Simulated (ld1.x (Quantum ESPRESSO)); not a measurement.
# Building the ultrasoft potential for Pu (BP86, fully relativistic).

- Element: Pu (Z = 94)
- Generator: ld1.x (Quantum ESPRESSO) 7.5
- Type: ultrasoft
- Functional: BP86
- Relativity: fully relativistic
- Frozen core: [Xe] 4f14 5d10
- Valence charge: 16
- Reference configuration: 5f6 6s2 6p6 6d0 7s2 7p0
- Partial waves: 6s (bound): rcut 2.40, rcutus 2.60 bohr; 7s (bound): rcut 2.40, rcutus 2.60 bohr; 6p (bound): rcut 2.65, rcutus 2.80 bohr; 7p (bound, empty): rcut 2.65, rcutus 2.80 bohr; 6d (bound, empty): rcut 3.30, rcutus 4.20 bohr; 6d channel at 2.6 Ry: rcut 3.30, rcutus 4.20 bohr; 5f (bound): rcut 1.45, rcutus 2.00 bohr; 5f channel at 0.15 Ry: rcut 1.45, rcutus 2.00 bohr
- Local potential: all-electron potential smoothed inside 1.95 bohr (lloc = -1)
- Core correction: none
- Augmentation charge: PSQ, radius 1.25 bohr

Open shells are filled in proportion to 2j + 1 (rel_dist='average').

(1) Does the generator finish with these settings?

## Answers

(1) No. ld1.x (Quantum ESPRESSO) 7.5 stopped with "compute_chi: n is too large": near the origin the numerical χ = (ε − T − V_loc)φ did not join its small-r series within 0.05 bohr.

Time and hardware: the run behind this lasted 0.33 s of wall time on one thread (processor not recorded).
